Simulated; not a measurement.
Geometry optimisation, DFT LDA, scalar-relativistic, plane waves, PAW.

Input file:

```yaml
crystal:
  lattice:
    - [6.87, 0.0, 0.0]
    - [3.435, 5.949595, 0.0]
    - [0.0, 0.0, 14.58843]
  atoms:
    - { symbol: Be, position: [0.0, 0.0, 0.06854747] }
    - { symbol: Be, position: [0.33333333, 0.0, 0.06854747] }
    - { symbol: Be, position: [0.66666667, 0.0, 0.06854747] }
    - { symbol: Be, position: [1.0e-08, 0.33333331, 0.06854747] }
    - { symbol: Be, position: [0.33333335, 0.33333331, 0.06854747] }
    - { symbol: Be, position: [0.66666668, 0.33333331, 0.06854747] }
    - { symbol: Be, position: [3.0e-08, 0.66666661, 0.06854747] }
    - { symbol: Be, position: [0.33333336, 0.66666661, 0.06854747] }
    - { symbol: Be, position: [0.66666669, 0.66666661, 0.06854747] }
    - { symbol: Be, position: [-0.1111111, 0.2222222, 0.19153638] }
    - { symbol: Be, position: [0.22222223, 0.2222222, 0.19153638] }
    - { symbol: Be, position: [0.55555556, 0.2222222, 0.19153638] }
    - { symbol: Be, position: [-0.11111109, 0.55555551, 0.19153638] }
    - { symbol: Be, position: [0.22222224, 0.55555551, 0.19153638] }
    - { symbol: Be, position: [0.55555558, 0.55555551, 0.19153638] }
    - { symbol: Be, position: [-0.11111108, 0.88888882, 0.19153638] }
    - { symbol: Be, position: [0.22222226, 0.88888882, 0.19153638] }
    - { symbol: Be, position: [0.55555559, 0.88888882, 0.19153638] }
    - { symbol: Be, position: [0.0, 0.0, 0.31452528] }
    - { symbol: Be, position: [0.33333333, 0.0, 0.31452528] }
    - { symbol: Be, position: [0.66666667, 0.0, 0.31452528] }
    - { symbol: Be, position: [1.0e-08, 0.33333331, 0.31452528] }
    - { symbol: Be, position: [0.33333335, 0.33333331, 0.31452528] }
    - { symbol: Be, position: [0.66666668, 0.33333331, 0.31452528] }
    - { symbol: Be, position: [3.0e-08, 0.66666661, 0.31452528] }
    - { symbol: Be, position: [0.33333336, 0.66666661, 0.31452528] }
    - { symbol: Be, position: [0.66666669, 0.66666661, 0.31452528] }
    - { symbol: Be, position: [-0.11111109, 0.55555551, 0.41460459] }
basis:
  ecutwfc: 420.0
kpoints:
  mp_grid: { grid: [4, 4, 1] }
hamiltonian:
  xc: lda
scf:
  occupations: { method: gaussian, width: 0.15 }
  lower_state_search: "off"
relax:
  f_tol: 0.03
  max_steps: 60
  adjacent_minimum: "off"
  constraints: [{ sites: [0, 1, 2, 3, 4, 5, 6, 7, 8] }]
```

Command:

```bash
$ dft run input.yaml --threads 2 --pin off --max-ram 5120MiB --backend cpu --events-out ev --progress --plain --runs-dir out
```

Task: Where does it end, and by what steps?

Result: The run converged. Limits of this set-up: coarse k mesh, thin slab, slab without dipole correction, a typed lattice constant that wasn't relaxed here. After 5 steps the energy has fallen by 0.163 eV; Be25 moved furthest, 0.13 Å.

```csv
step,energy less start (eV),largest force component (eV/Å),accepted
0,0.0000,0.645,yes
1,-0.1240,0.246,yes
2,-0.1582,0.052,yes
3,-0.1609,0.079,yes
4,-0.1629,0.030,yes
5,-0.1630,0.002,yes
```

```xyz
28
Lattice="6.8700 0.0000 0.0000 3.4350 5.9496 0.0000 0.0000 0.0000 14.5884" Properties=species:S:1:pos:R:3
Be 0.000 0.000 1.000
Be 2.290 0.000 1.000
Be 4.580 0.000 1.000
Be 1.145 1.983 1.000
Be 3.435 1.983 1.000
Be 5.725 1.983 1.000
Be 2.290 3.966 1.000
Be 4.580 3.966 1.000
Be 6.870 3.966 1.000
Be -0.017 1.318 2.765
Be 2.307 1.318 2.765
Be 4.580 1.322 2.831
Be 1.145 3.305 2.754
Be 3.447 3.293 2.765
Be 5.713 3.293 2.765
Be 2.285 5.305 2.765
Be 4.580 5.289 2.789
Be 6.875 5.305 2.765
Be -0.007 0.004 4.549
Be 2.297 0.004 4.549
Be 4.580 -0.069 4.633
Be 1.145 1.918 4.471
Be 3.375 2.018 4.633
Be 5.785 2.018 4.633
Be 2.346 3.999 4.471
Be 4.580 3.959 4.549
Be 6.814 3.999 4.471
Be 1.145 3.305 5.938
```

Whether the end is a true minimum wasn't checked by a vibrational analysis.

Time of the run: 11 s on 2 threads of Intel(R) Xeon(R) 6975P-C (Granite Rapids) (shared host), peak memory 0.72 GiB.
